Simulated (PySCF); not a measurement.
Isomers of C6H8O, one GFN2-xTB conformer each. Single-point energies are computed at PBE0/pcSseg-1 (PySCF, gas phase, no added dispersion term), electronic only.

| SMILES | GFN2-xTB relative energy (kcal/mol) |
| --- | --- |
| C=C(C=O)/C=C/C | 0.0 |
| C=CC1=C(CO)C1 | 30.2 |
| C=CC(C=C)C=O | 9.8 |

Conformers: `[CH2:1]=[C:2]([CH:3]=[O:4])/[CH:5]=[CH:6]/[CH3:7]` with C1–C2–C3–O4 17°, C1–C2–C5–C6 -168°; `[CH2:1]=[CH:2][C:3]1=[C:4]([CH2:5][OH:6])[CH2:7]1` with C1–C2–C3–C4 -179°, C3–C4–C5–O6 -156°, C4–C5–O6–H -44°; `[CH2:1]=[CH:2][CH:3]([CH:4]=[CH2:5])[CH:6]=[O:7]` with C1–C2–C3–C4 -120°, C2–C3–C4–C5 120°, C2–C3–C6–O7 59°.

Question: What does PBE0/pcSseg-1 give for the same structures?

Answer: 
```
        SMILES  PBE0/pcSseg-1 E (Eh)  PBE0/pcSseg-1 (kcal/mol)  GFN2-xTB (kcal/mol)  point group
C=C(C=O)/C=C/C            -308.22460                       0.0                  0.0           C1
  C=CC(C=C)C=O            -308.20682                      11.2                  9.8           Cs
 C=CC1=C(CO)C1            -308.16000                      40.5                 30.2           C1
```

Both levels put the same isomer lowest; measured from each level's own lowest isomer, the values differ by up to 10.3 kcal/mol (C=CC1=C(CO)C1: 30.2 against 40.5). As drawn, the lowest has a C=O bond, which the highest lacks; the highest has a three-membered ring and an O–H bond, which the lowest lacks.

Question: Which frontier levels, dipoles and rotational constants go with these structures?

Answer: 
```json
{"SMILES": "C=C(C=O)/C=C/C", "HOMO (eV, PBE0/pcSseg-1)": "-6.96", "LUMO (eV)": "-1.87", "dipole (D)": "3.24", "A, B, C (MHz)": "5909, 1406, 1149"}
{"SMILES": "C=CC(C=C)C=O", "HOMO (eV, PBE0/pcSseg-1)": "-7.24", "LUMO (eV)": "-0.98", "dipole (D)": "2.45", "A, B, C (MHz)": "2717, 2540, 1482"}
{"SMILES": "C=CC1=C(CO)C1", "HOMO (eV, PBE0/pcSseg-1)": "-6.48", "LUMO (eV)": "-1.10", "dipole (D)": "1.55", "A, B, C (MHz)": "9245, 1231, 1113"}
```

Question: As an exercise, what shares would exp(−E/RT) give at 2000 K from these electronic energies alone (no entropy, no degeneracies)?

Answer: RT = 3.974 kcal/mol: C=C(C=O)/C=C/C 94.3 %, C=CC(C=C)C=O 5.7 %, C=CC1=C(CO)C1 under 0.1 %.

Time and hardware: 3 timed runs behind this (PBE0/pcSseg-1 NMR shielding; inputs of 15 atoms) took 25 to 26 s of wall time each, on one thread of Arm Neoverse N1 or Arm Neoverse V1. The hosts were shared with other jobs, which can slow a run.
